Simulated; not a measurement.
Q: Mt I, 109 electrons, occupied as [Rn] 5f14 6d7 7s2 (a chosen configuration; the ground configuration is not known). All-electron calculation, scalar-relativistic Kohn-Sham, r2SCAN, spin-unpolarised, spherical densities, finite nucleus; meta-GGA in the generalised Kohn-Sham scheme; Fermi nuclear charge, rms radius 6.02 fm (estimated from 0.836 A^(1/3) + 0.57 fm); hard spherical wall at 3 bohr. Program: a radial shooting solver on a logarithmic mesh with Libxc functionals. Some entries of the table are withheld. Estimate them.

orbital,occ.,eigenvalue (hartree),<r^2> (bohr^2)
1s,2,-6564.459,0.0001548
2s,2,-1319.359,0.002258
2p,6,-1010.182,0.002286
3s,2,-350.8379,(1)
3p,6,-267.8096,0.01720
3d,10,-214.2460,0.01465
4s,2,-98.24340,(2)
4p,6,-71.29374,0.08153
4d,10,-50.80439,0.08804
4f,14,(3),0.08045
5s,2,-24.06882,0.2578
5p,6,-15.25378,0.3415
5d,10,-7.89547,0.4439
6s,2,-3.47213,1.144
6p,6,-1.25810,1.817
5f,14,-1.13279,0.7194
6d,7,(4),2.850
7s,2,0.64438,3.735
7p,0,1.62820,3.938
6f,0,1.96788,3.805
7d,0,(5),3.724

A: 
(1) 3s <r^2> (bohr^2): 0.01463
(2) 4s <r^2> (bohr^2): 0.06550
(3) 4f eigenvalue (hartree): -31.37125
(4) 6d eigenvalue (hartree): 0.46442
(5) 7d eigenvalue (hartree): 3.05110

Time and hardware: the calculation behind this took 0.22 s (wall time) on one thread (processor not recorded).
